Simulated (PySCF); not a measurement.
diphosphane (H₄P₂), singlet, at a GFN2-xTB geometry; HF/6-311G** in PySCF.

Starting point, a job that works:

Input for PySCF:
```python
from pyscf import gto, scf

mol = gto.M(
    atom='''
P    -0.965396   -0.475135   -0.032796
P     0.965396    0.475135    0.032796
H    -1.490207    0.307609    0.996179
H    -1.462384    0.389462   -1.008694
H     1.462384   -0.389462    1.008694
H     1.490207   -0.307609   -0.996179
''',
    basis='6-311g**',
    charge=0,
    spin=0,
    verbose=4,
)

mf = scf.RHF(mol)
mf.kernel()
mf.analyze()
```

It converges to -683.79781 Eh.

Edit:
```diff
     atom='''
-P    -0.965396   -0.475135   -0.032796
-P     0.965396    0.475135    0.032796
-H    -1.490207    0.307609    0.996179
-H    -1.462384    0.389462   -1.008694
-H     1.462384   -0.389462    1.008694
-H     1.490207   -0.307609   -0.996179
+P    -0.96539623   -0.47513455   -0.03279552
+P     0.96539623    0.47513455    0.03279552
+H    -1.49020664    0.30760915    0.99617880
+H    -1.46238425    0.38946218   -1.00869367
+H     1.11449264    0.21575553    0.32556497
+H     1.49020664   -0.30760915   -0.99617880
 ''',
```

### Question
What happens when this is run?

### Answer
Atom 5 was placed far too close to atom 2. The run ends without an error, but with the wrong result: -680.26073 Eh against -683.79781 Eh for the correct input (3.54 Eh). Signs: nuclear repulsion 105.24 Eh in place of 91.24 Eh.

Edit:
```diff
 mf = scf.RHF(mol)
+mf.max_cycles = 200
+mf.conv_tol = 1e-2
 mf.kernel()
```

### Question
Predict the outcome of the edited job.

### Answer
mf.max_cycles is no attribute (max_cycle is), and conv_tol is loose. The run ends without an error and gives nearly the same energy, 72.1 µEh from the correct input's -683.79781 Eh.

Edit:
```diff
     atom='''
-P    -0.965396   -0.475135   -0.032796
-P     0.965396    0.475135    0.032796
-H    -1.490207    0.307609    0.996179
-H    -1.462384    0.389462   -1.008694
-H     1.462384   -0.389462    1.008694
-H     1.490207   -0.307609   -0.996179
+P    -0.96539623   -0.47513455   -0.03279552
+P     0.96539623    0.47513455    0.03279552
+Hh    -1.49020664    0.30760915    0.99617880
+H    -1.46238425    0.38946218   -1.00869367
+H     1.46238425   -0.38946218    1.00869367
+H     1.49020664   -0.30760915   -0.99617880
 ''',
```

### Question
What happens when this is run?

### Answer
The element symbol of atom 3 was typed as Hh. The program stops before any SCF cycle: `RuntimeError: Unsupported atom symbol HH`.

Edit:
```diff
     spin=0,
+    unit='Bohr',
 )
```

### Question
What does the program do after this edit?

### Answer
unit='Bohr' was typed over coordinates in ångström. The run ends without an error, but with the wrong result: -679.06779 Eh against -683.79781 Eh for the correct input (4.73 Eh). Signs: nuclear repulsion 172.41 Eh in place of 91.24 Eh.
